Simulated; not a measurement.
Reactions of `S[PH][GaH2]`.

Computed with an electronic-structure code on PBE0-D4/def2-TZVP structures; ΔE is electronic, products minus reactants. CCSD(T)/CBS is the MP2 limit (def2-TZVPP, def2-QZVPP) plus CCSD(T) − MP2 in def2-TZVPP, frozen cores. This one scheme is used for every species. For Ga, Se outer-core shells are correlated without core-valence functions, which leaves a few kJ/mol of doubt a bond. Scalar relativity is left out up to krypton. One conformer a species, not always the lowest. Close contacts that the SMILES don't draw, and that count in the energies: Ga···S 2.53 Å in `S[PH][GaH2]`.

(1) Order these by ΔE at CCSD(T)/CBS, lowest first. (Estimate.)
A. `S[PH][GaH2]` + `OCC(F)(F)F` → `FC(F)(F)C[O][GaH2]` + `PS`
B. `S[PH][GaH2]` + `BO` → `O[BH][GaH2]` + `PS`
C. `S[PH][GaH2]` + PH₃ → `[PH2][GaH2]` + `PS`
D. `S[PH][GaH2]` + H₂Se → `[GaH2][SeH]` + `PS`

Largest T1 diagnostic: 0.014, for `O[BH][GaH2]`.

Results:

(1) D (-12.8 kcal/mol), A (-2.2 kcal/mol), C (+3.8 kcal/mol), B (+21.5 kcal/mol).

Wall times of runs on species here: PBE0-D4/def2-TZVP vibrational analysis (10 runs), 4.5 s to 4.6 min each. They ran on 2 to 4 threads of various AMD EPYC, Arm Neoverse and Intel Xeon processors (where recorded). Some shared hosts; development build.
